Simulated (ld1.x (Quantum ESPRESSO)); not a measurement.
Building the PAW potential for Fr (LDA (PZ), non-relativistic).

```
Element                 : francium (Fr)
Generator               : ld1.x (Quantum ESPRESSO) 7.5
Type                    : PAW
Functional              : LDA (PZ)
Relativity              : non-relativistic
Frozen core             : [Xe] 4f14 5d10
Valence charge          : 9
Reference configuration : 6s2 6p6 6d0 7s1 7p0
Partial waves           : 6s (bound): rcut 2.50, rcutus 2.80 bohr; 7s (bound): rcut 2.50, rcutus 2.80 bohr; 6p (bound): rcut 3.80, rcutus 4.80 bohr; 7p (bound, empty): rcut 3.80, rcutus 4.80 bohr; 6d (bound, empty): rcut 4.40, rcutus 4.65 bohr; 6d channel at 1.7 Ry: rcut 4.40, rcutus 4.65 bohr; 5f channel at 0.45 Ry: rcut 4.25, rcutus 4.75 bohr; 5f channel at 2.25 Ry: rcut 4.25, rcutus 4.75 bohr
Local potential         : all-electron potential smoothed inside 3.32 bohr (lloc = -1)
Core correction         : Bessel-smoothed model core inside 1.70 bohr
Augmentation charge     : BG, radius 2.20 bohr
```

Q: Does the generator finish with these settings?

A: Yes, a potential is produced and its reference levels are reproduced.

Q: Is the overlap operator S = 1 + Σ q|β⟩⟨β| positive definite (Bessel basis up to 400 Ry)?

A: No: its lowest eigenvalue is -132.347, in the s channel, so the generalised eigenproblem breaks down once the basis is large enough.

Its largest configuration-test error is -0.4 meV (6s2 6p6 6d0 7s0.5 7p0). Test run stopped at test 3 of 9 (negative rho).

The ghost test of this file was not conclusive. Its overlap operator is not positive definite in a basis up to 400 Ry (lowest eigenvalue s -132.35, p -1.06), so the file is unfit for use: the generalised eigenproblem breaks down once the basis is large enough, and its test numbers describe a broken file.

The run behind this took 1.8 s on one thread (processor not recorded).
